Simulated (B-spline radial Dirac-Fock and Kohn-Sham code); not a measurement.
# Relativistic shifts of the levels of Th⁴⁺

System: Th⁴⁺, [Xe] 4f14 5d10 6s2 6p6.

Both columns are ΔSCF binding energies of the configuration average from a B-spline atomic structure program: non-relativistic Hartree-Fock with a point nucleus, and Dirac-Fock with a finite nucleus and the Coulomb interaction alone, averaged over the two j levels with weights 2j+1.

```
shell  Hartree-Fock (eV)  Dirac-Fock (eV)  shift (eV)  shift (%)
   1s            96583.7         110367.8   +13784.14     +14.27
   2s            16832.2          20614.9    +3782.77     +22.47
   2p            16246.7          17541.9    +1295.27      +7.97
   3s             4289.7           5255.3     +965.62     +22.51
   3p             4005.5           4372.3     +366.78      +9.16
   3d             3480.4           3447.8      -32.63      -0.94
   4s             1129.1           1385.0     +255.86     +22.66
   4p              998.2           1088.4      +90.24      +9.04
   4d              756.0            741.0      -15.04      -1.99
   4f              420.3            383.1      -37.17      -8.85
   5s              286.2            343.0      +56.87     +19.87
   5p              234.0            248.9      +14.96      +6.39
   5d              141.7            133.6       -8.06      -5.69
   6s              76.44            87.41      +10.97     +14.35
   6p              58.79            60.66       +1.87      +3.18
```

Relativity binds 1s, 2s, 2p, 3s, 3p, 4s, 4p, 5s, 5p, 6s, 6p more strongly, among those listed most of all 4s in relative terms, and 3d, 4d, 4f, 5d more weakly, because the contracted s and p shells screen the nucleus better.

Values without a named source are computed, but for edge energies of neutral atoms, which are taken from tables.
